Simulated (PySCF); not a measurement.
CH5GaO2, SMILES C[O][GaH][OH].

Geometry optimised at PBE-D3(BJ)/def2-SVP. The values are those of a single conformer.

Two levels are set side by side: TDA-PBE/def2-SVPD (PySCF) and TDA-CAM-B3LYP/def2-SVPD (PySCF). Vertical, same geometry. The lowest singlet is HOMO→LUMO+1 99 % with PBE and HOMO→LUMO+1 71 %, HOMO→LUMO+2 15 % with the other functional; states are paired by order. Differences are taken from unrounded values.

```json
[
 {"quantity": "lowest singlet excitation (eV)", "TDA-CAM-B3LYP": "6.33"},
 {"quantity": "lowest triplet excitation (TDA) (eV)", "TDA-CAM-B3LYP": "5.65"},
 {"quantity": "first bright state (f over 0.05) (eV)", "TDA-CAM-B3LYP": "7.07"},
 {"quantity": "its oscillator strength", "TDA-CAM-B3LYP": "0.09"}
]
```

Task: What does TDA-PBE give, and how far is it from TDA-CAM-B3LYP? (The exact figures need the calculation; the answer reports its results.)

Result: 
```
quantity                               TDA-PBE  TDA-PBE minus TDA-CAM-B3LYP
-------------------------------------  -------  ---------------------------
lowest singlet excitation (eV)            5.05                        -1.28
lowest triplet excitation (TDA) (eV)      4.60                        -1.04
first bright state (f over 0.05) (eV)     5.80                        -1.27
its oscillator strength                   0.09                         0.00
```

Functionals without exact exchange tend to place singlet excitations lower, as here. Differences between two approximate levels are no errors against the true value.

Rough cost on one machine, each run with all the roots and properties that it gave: TDA-CAM-B3LYP against TDA-PBE about 3 times.
